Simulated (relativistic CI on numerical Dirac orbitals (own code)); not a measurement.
Calculated at this level of theory: Dirac-Coulomb-Breit CI, separate exchange-only KLI orbitals for each configuration, model QED, unscaled Slater integrals (own radial code, finite nucleus).

The strongest absorption lines from the ground level of an ion, among the configurations computed and to levels below about 4760 eV (vacuum wavelength in Å, gf): 3.6891 (0.041), 3.8188 (0.07), 5.1325 (0.083), 5.6103 (0.23), 20.908 (1.4), 76.663 (0.18).

Q: Which ion is it?
A. Bk70+
B. Bk68+
C. At56+
D. Mt80+

A: B. Bk68+ has 29 electrons and the ground level 3d¹⁰4s ²S1/2; the strongest line goes to 3d¹⁰4p ²P°3/2. The pattern of lines fixes the number of electrons, and along that sequence the line energies rise steadily with the charge (about as its square where n changes within one kind of shell, about linearly where n is kept but much faster in heavy ions where fine structure, which grows about as Z⁴, sets the gap, and irregularly where shells cross), which fixes Z. Configurations outside the model, such as inner-shell arrays, can give stronger lines. At this charge energies of transitions that change n are usually good to better than 1 %, and those within a shell (Δn = 0) to a few per cent.

LS names give the leading component of a level, which can be under half, so a name can repeat, a term be missing and a line seem to break the LS rules.

Time and hardware: the run behind this took 0.58 s of wall time on one thread (processor not recorded).
